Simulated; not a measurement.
One start relaxed at several levels (unnamed code in def2-TZVPD with def2 ECPs; r2SCAN unrestricted, B3LYP (VWN5) unrestricted, PBE0 unrestricted): [TaF4]−, multiplicity 1.

```xyz
5

Ta     0.0024     0.0026     0.0016
F     -0.0032     0.0252     2.2638
F      2.1702    -0.0271    -0.7583
F     -1.0712     1.8250    -0.7345
F     -1.0982    -1.8257    -0.7727
```
Charge -1, spin multiplicity 1.

Bonds are judged by distance (1.2 times the sum of covalent radii, 1.32 for bridging hydrogen, 1.5 where pieces are held stiffly; atoms across a flat four-ring of two O, N, S or halogen bridges, and doubly bridged s-block atoms, are not joined).

```
level         first stationary point  lowering from it (kcal/mol)            final structure  point group  F–Ta bonds (Å)  lowest mode (cm⁻¹)  rough cost (core-s, shared machine)
------------  ----------------------  ---------------------------  -------------------------  -----------  --------------  ------------------  -----------------------------------
r2SCAN                       minimum                          0.0  same bonds, square planar          D4h           1.913                  72                                 1000
B3LYP (VWN5)                 minimum                          0.0  same bonds, square planar          D4h           1.921                  74                                  700
PBE0                         minimum                          0.0  same bonds, square planar          D4h           1.909                  71                                  600
```

No other multiplicity that converged ends lower. At the end point <S²> = 0.00. Spin–orbit coupling is left out, which matters for heavy atoms.
